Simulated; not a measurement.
Relaxation path of [TiCl2(OH)]+ (multiplicity 1). Calculation: PBE0/def2-TZVP, unrestricted.

SMILES: [OH][Ti+]([Cl])[Cl]
```xyz
5

Ti    -0.5041     0.4061     0.3549
Cl    -1.9133    -1.0620    -0.3713
Cl    -0.3906     1.7277    -1.2671
O      1.0041    -0.3248     0.5679
H      1.8039    -0.7471     0.7157
```
Charge +1, spin multiplicity 1.

Energy above the end point at the optimiser's evaluations (trial steps that it rejected included):

```
evaluation | kcal/mol
        1 | ############################## 4.61
        2 | #### 0.66
        3 | ## 0.34
        4 | # 0.20
        5 | # 0.09
        6 |  0.01
        7 |  0.00
        8 |  0.00
        9 |  0.00
```

Distances along the way (Å):

| evaluation | O4–H5 | Ti1–Cl2 | Ti1–Cl3 |
|---|---|---|---|
| 1 | 0.92 | 2.16 | 2.10 |
| 2 | 0.96 | 2.12 | 2.12 |
| 4 | 0.96 | 2.11 | 2.12 |
| 5 | 0.96 | 2.11 | 2.12 |
| 7 | 0.97 | 2.12 | 2.12 |
| 9 | 0.97 | 2.12 | 2.12 |

Outcome: the intended bonds are there, in a shape that is pyramidal, angles summing to 337°; minimum (Cs). No other multiplicity that converged ends lower. <S²> = 0.00.
